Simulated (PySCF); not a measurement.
How PBE and PBE0 compare on the dipole moment of molecules with a metal or metalloid centre.

Values in D, from PySCF. Where two bases are given, the first is that of PBE. PBE0 is a level with its own limits.

```json
[
 {"system": "Si(Vi)(NH2)2(NMe2) singlet", "basis": "def2-SVP", "PBE": "1.35", "PBE0": "1.30", "PBE − PBE0": "0.05"},
 {"system": "Bi(Et)(TeH)2 singlet", "basis": "def2-TZVP", "PBE": "2.11", "PBE0": "2.24", "PBE − PBE0": "-0.13"},
 {"system": "Sn(Br)2(NH2)2 singlet", "basis": "def2-TZVP", "PBE": "1.57", "PBE0": "1.48", "PBE − PBE0": "0.08"},
 {"system": "B(Me)(OH)(NH2) singlet", "basis": "def2-TZVP", "PBE": "0.78", "PBE0": "0.86", "PBE − PBE0": "-0.08"},
 {"system": "Sn(OH)2(SiH3)2 singlet", "basis": "def2-TZVP", "PBE": "2.40", "PBE0": "2.62", "PBE − PBE0": "-0.22"},
 {"system": "Si(H)(Me)(Vi)(OMe) singlet", "basis": "def2-TZVP", "PBE": "1.48", "PBE0": "1.55", "PBE − PBE0": "-0.07"},
 {"system": "Cd(H)2 singlet", "basis": "def2-TZVP", "PBE": "0.00", "PBE0": "0.00", "PBE − PBE0": "0.00"},
 {"system": "Si(F)(Me)2(iPr) singlet", "basis": "def2-SVP", "PBE": "1.66", "PBE0": "1.80", "PBE − PBE0": "-0.14"},
 {"system": "Al(OH)(OMe)(SiMe3) singlet", "basis": "def2-SVP", "PBE": "1.24", "PBE0": "1.34", "PBE − PBE0": "-0.10"},
 {"system": "Be(NH2)(SiH3) singlet", "basis": "def2-TZVP", "PBE": "2.38", "PBE0": "2.32", "PBE − PBE0": "0.06"},
 {"system": "Si(F)(Cl)2(NH2) singlet", "basis": "def2-TZVP", "PBE": "2.62", "PBE0": "2.68", "PBE − PBE0": "-0.06"},
 {"system": "In(H)(Br)(OH) singlet", "basis": "def2-TZVP", "PBE": "3.32", "PBE0": "3.53", "PBE − PBE0": "-0.21"},
 {"system": "Sn(Me)2(SH)2 singlet", "basis": "def2-TZVP", "PBE": "2.46", "PBE0": "2.54", "PBE − PBE0": "-0.09"},
 {"system": "Sn(Br)2(OH)(NH2) singlet", "basis": "def2-TZVP", "PBE": "1.31", "PBE0": "1.35", "PBE − PBE0": "-0.04"},
 {"system": "Si(H)2(OH)(Ph) singlet", "basis": "def2-TZVP", "PBE": "1.71", "PBE0": "1.76", "PBE − PBE0": "-0.05"},
 {"system": "Mg(OMe)2 singlet", "basis": "def2-TZVP", "PBE": "0.01", "PBE0": "0.01", "PBE − PBE0": "0.00"},
 {"system": "Ge(Vi)(OH)(OMe)2 singlet", "basis": "def2-SVP", "PBE": "1.32", "PBE0": "1.55", "PBE − PBE0": "-0.23"},
 {"system": "Si(F)2(Me)(Vi) singlet", "basis": "def2-TZVP", "PBE": "2.36", "PBE0": "2.48", "PBE − PBE0": "-0.12"},
 {"system": "Cd(Me)(GeH3) singlet", "basis": "def2-TZVP", "PBE": "1.15", "PBE0": "1.13", "PBE − PBE0": "0.02"},
 {"system": "Ga(Me)(OH)2(OH2) singlet", "basis": "def2-TZVP", "PBE": "1.39", "PBE0": "1.51", "PBE − PBE0": "-0.12"},
 {"system": "Ga(H)(OH)2(NH3) singlet", "basis": "def2-TZVP", "PBE": "3.29", "PBE0": "3.34", "PBE − PBE0": "-0.04"},
 {"system": "OB(O)O[SiH2][O][Al]([OH])[OH] singlet", "basis": "def2-TZVP", "PBE": "3.37", "PBE0": "3.45", "PBE − PBE0": "-0.08"},
 {"system": "Al2(mu-F)2(Br)4 singlet", "basis": "def2-TZVP", "PBE": "0.00", "PBE0": "0.00", "PBE − PBE0": "0.00"},
 {"system": "B(Et)(Vi)2 singlet", "basis": "def2-SVP", "PBE": "0.25", "PBE0": "0.24", "PBE − PBE0": "0.00"}
]
```

What do these rows say about the size and sign of the difference from PBE0?

The mean difference from PBE0 is -0.06 D (median -0.06) and the mean absolute one 0.08 D (median 0.08); PBE lies above in 5 and below in 19 of 24 cases. It is closest for Cd(H)2 singlet (0.00), Al2(mu-F)2(Br)4 singlet (0.00), Mg(OMe)2 singlet (0.00) and furthest off for Ge(Vi)(OH)(OMe)2 singlet (-0.23), Sn(OH)2(SiH3)2 singlet (-0.22), In(H)(Br)(OH) singlet (-0.21).
